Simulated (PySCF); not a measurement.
# Y(CN)3 at several levels of theory

Computed with PySCF 2.14.0 (density fitting, no spin-orbit coupling) at the geometry relaxed with PBE0:

```xyz
7
Y(CN)3 (singlet)
Y     0.0000    0.0000    0.0000
C     2.3188    0.0000    0.0000
N     3.4852    0.0000    0.0000
C    -1.1594    2.0081    0.0000
N    -1.7426    3.0183    0.0000
C    -1.1594   -2.0081    0.0000
N    -1.7426   -3.0183    0.0000
```

| level | basis | state | HOMO (eV) | gap (eV) | charge on Y1 (e) | dipole about the centre of mass (D) | largest force component (eV/Å) |
| --- | --- | --- | --- | --- | --- | --- | --- |
| PBE0 | Y def2-SVP with ECP28, C def2-SVP, N def2-SVP | singlet | -9.95 | 6.18 | 1.36 | 0.00 | 0.01 |
| r2SCAN | the same | singlet | -8.68 | 4.57 | 1.35 | 0.00 | 0.63 |
| PBE | the same | singlet | -8.21 | 3.69 | 1.17 | 0.00 | 1.64 |

Charges are Mulliken's, which hang on the basis. The relaxation used the grid (50, 194), these runs (75, 302) or, all-electron (x2c bases, spin-free X2C Hamiltonian), (99, 590).

Question: What does PBE0 with Y def2-TZVP with ECP28, C def2-TZVP, N def2-TZVP give here?

Answer: state singlet, HOMO (eV) -10.04, gap (eV) 6.17, charge on Y1 (e) 1.50, dipole about the centre of mass (D) 0.00, largest force component (eV/Å) 0.93. Time: 17 s on 2 threads of Arm Neoverse V1, on a shared host, from free ions and atoms.

In the first row's basis the gap widens with exact exchange: 3.7 to 4.6 eV for PBE, r2SCAN (none); 6.2 eV for PBE0 (a fixed share).
